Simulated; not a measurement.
Species: the lawrencium ion Lr2+. Configuration: [Rn] 5f14 7s1 (the NIST ground configuration). Calculated with a radial shooting solver on a logarithmic mesh with Libxc functionals: scalar-relativistic Kohn-Sham, PBE, spin-unpolarised, spherical densities, finite nucleus; Fermi nuclear charge, rms radius 5.95 fm (estimated from 0.836 A^(1/3) + 0.57 fm).

Unscreened Slater integrals over Kohn-Sham orbitals (eV). Empty in this configuration: 6d.

integral     value
F0(7s,7s)   8.1909
F0(7s,5f)   10.360
G3(7s,5f)  0.55549
F0(7s,6p)   9.9231
G1(7s,6p)   1.1683
F0(7s,6s)   10.203
G0(7s,6s)  0.42379
F0(7s,6d)   8.9107
G2(7s,6d)   3.6328
F0(5f,5f)   25.179
F2(5f,5f)   12.461
F4(5f,5f)   8.1436
F6(5f,5f)   5.9852
F0(5f,6p)   18.901
F2(5f,6p)   7.9605
G2(5f,6p)   4.8407
G4(5f,6p)   3.6109
F0(5f,6s)   22.384
G3(5f,6s)   6.6534
F0(5f,6d)   12.853
F2(5f,6d)   3.6578
F4(5f,6d)   1.8246
G1(5f,6d)   1.7733
G3(5f,6d)   1.3630
G5(5f,6d)   1.0348
F0(6p,6p)   16.401
F2(6p,6p)   8.9577
F0(6p,6s)   18.135
G1(6p,6s)   10.867
F0(6p,6d)   12.120
F2(6p,6d)   5.5174
G1(6p,6d)   5.8905
G3(6p,6d)   3.6655
F0(6s,6s)   20.870
F0(6s,6d)   12.654
G2(6s,6d)   2.5691
F0(6d,6d)   10.174
F2(6d,6d)   5.3306
F4(6d,6d)   3.5102

The calculation behind this took 0.26 s of wall time on one thread (processor not recorded).
